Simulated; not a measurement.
`COB(O)Br` and `COB(Br)C(C)C` differ in one atom or group.

PBE0-D4/def2-TZVP geometries, multiplicity 1. Each molecule was computed in one conformer, which needn't be the lowest.

Scalar relativity is left out up to krypton.

```
                                          property  `COB(O)Br`
                HOMO energy (PBE0/def2-TZVPP) / eV       -8.49
               HOMO energy (B3LYP/def2-TZVPP) / eV       -8.21
                 LUMO energy (PBE/def2-TZVPP) / eV       -0.24
           HOMO–LUMO gap (ωB97M-V/def2-TZVPP) / eV       12.87
             LUMO energy (ωB97M-V/def2-TZVPP) / eV        2.12
size of the dipole moment (ωB97M-V/def2-TZVPP) / D        0.77
```

Task: What does the change do to each property? (Best estimate.)

Result: Computed: 
| property | `COB(Br)C(C)C` | shift |
| --- | --- | --- |
| HOMO energy (PBE0/def2-TZVPP) / eV | -7.87 | 0.62 |
| HOMO energy (B3LYP/def2-TZVPP) / eV | -7.60 | 0.61 |
| LUMO energy (PBE/def2-TZVPP) / eV | -1.01 | -0.77 |
| HOMO–LUMO gap (ωB97M-V/def2-TZVPP) / eV | 12.02 | -0.85 |
| LUMO energy (ωB97M-V/def2-TZVPP) / eV | 1.90 | -0.22 |
| size of the dipole moment (ωB97M-V/def2-TZVPP) / D | 3.31 | 2.54 |

With PBE0 the HOMO rises by 0.62 eV and the LUMO falls by 0.78 eV, so the gap narrows by about 1.40 eV. PBE moves the HOMO by 0.55 eV and ωB97M-V by 0.63 eV. Dipoles are sizes alone; their direction can turn.

B3LYP here is the variant with VWN-RPA as its local correlation; programs differ in this.

Spin–orbit coupling is left out; it splits and shifts lone-pair levels of the heavy atoms by tenths of an eV.

Positive LUMOs are unbound, so they and the gaps depend on the basis.

Wall times of runs on species here (9 to 17 atoms): PBE0-D4/def2-TZVPP single point (2 runs), 2.7 to 7.5 s each on 2 to 4 threads, plus one NVIDIA H100 GPU for one of the runs; PBE0-D4/def2-TZVP vibrational analysis, 2.1 min on 4 threads. The processor was Arm Neoverse V1 (where recorded). Some hosts and some GPUs were shared with other jobs. The program was a development build.
